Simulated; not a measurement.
Species: the hassium ion Hs37+. Configuration: [Kr] 4d10 4f14 5s2 5p(1/2: 1, 3/2: 4) 5d(3/2: 4, 5/2: 0) (not the ground configuration).

Method: Dirac Kohn-Sham, PBE, spin-unpolarised, spherical densities, finite nucleus; Fermi nuclear charge, rms radius 5.97 fm (estimated from 0.836 A^(1/3) + 0.57 fm); computed with a radial shooting solver on a logarithmic mesh with Libxc functionals.

Energy parts (eV):
| part | energy |
|---|---|
| total | -1148313.09 |
| kinetic | 1582532.07 |
| electron-nucleus | -3036829.88 |
| Hartree | 322317.45 |
| exchange-correlation | -16332.73 |

Orbitals (lengths in bohr, moments of r in powers of bohr; <r^-3> diverges for s and p1/2; r(90%) holds 90 % of the orbital's charge):
| orbital | occ. | eigenvalue (eV) | <r^-3> | r(90%) | <r^2> | small-component weight |
|---|---|---|---|---|---|---|
| 1s1/2 | 2 | -174713.3 | - | 0.0199 | 0.0001601 | 1.88e-01 |
| 2s1/2 | 2 | -35857.68 | - | 0.0695 | 0.002289 | 4.59e-02 |
| 2p1/2 | 2 | -34910.01 | - | 0.0589 | 0.001497 | 4.64e-02 |
| 2p3/2 | 4 | -26076.27 | 64370 | 0.0759 | 0.002646 | 3.60e-02 |
| 3s1/2 | 2 | -10393.04 | - | 0.169 | 0.01500 | 1.61e-02 |
| 3p1/2 | 2 | -9936.408 | - | 0.161 | 0.01316 | 1.62e-02 |
| 3p3/2 | 4 | -7812.825 | 17250 | 0.192 | 0.01909 | 1.31e-02 |
| 3d3/2 | 4 | -7098.489 | 3117 | 0.170 | 0.01402 | 1.30e-02 |
| 3d5/2 | 6 | -6718.553 | 2142 | 0.178 | 0.01554 | 1.23e-02 |
| 4s1/2 | 2 | -3737.914 | - | 0.348 | 0.06690 | 6.28e-03 |
| 4p1/2 | 2 | -3517.736 | - | 0.346 | 0.06507 | 6.21e-03 |
| 4p3/2 | 4 | -2911.068 | 5074 | 0.402 | 0.08849 | 5.04e-03 |
| 4d3/2 | 4 | -2567.546 | 896.0 | 0.398 | 0.08398 | 4.82e-03 |
| 4d5/2 | 6 | -2464.497 | 595.9 | 0.413 | 0.09059 | 4.57e-03 |
| 4f5/2 | 6 | -2016.190 | 162.1 | 0.393 | 0.07718 | 4.23e-03 |
| 4f7/2 | 8 | -1985.700 | 148.1 | 0.400 | 0.08000 | 4.13e-03 |
| 5s1/2 | 2 | -1730.734 | - | 0.648 | 0.2404 | 2.59e-03 |
| 5p1/2 | 1 | -1630.636 | - | 0.659 | 0.2465 | 2.51e-03 |
| 5p3/2 | 4 | -1432.268 | 1722 | 0.742 | 0.3149 | 2.13e-03 |
| 5d3/2 | 4 | -1279.294 | 294.8 | 0.769 | 0.3325 | 1.97e-03 |
| 5d5/2 | 0 | -1245.628 | 197.7 | 0.790 | 0.3514 | 1.90e-03 |

The highest occupied level is 5d3/2 at -1279.3 eV. The density falls to 0.001 e/bohr^3 at r = 1.28 bohr. The electron density at the nucleus is 2.459e+07 e/bohr^3. Summed over all electrons, <r^2> = 6.218 bohr^2, which gives a Langevin (diamagnetic) susceptibility term of -4.92 x 10^-6 cm^3/mol.

Time and hardware: the run behind this took 0.15 s on one thread (processor not recorded).
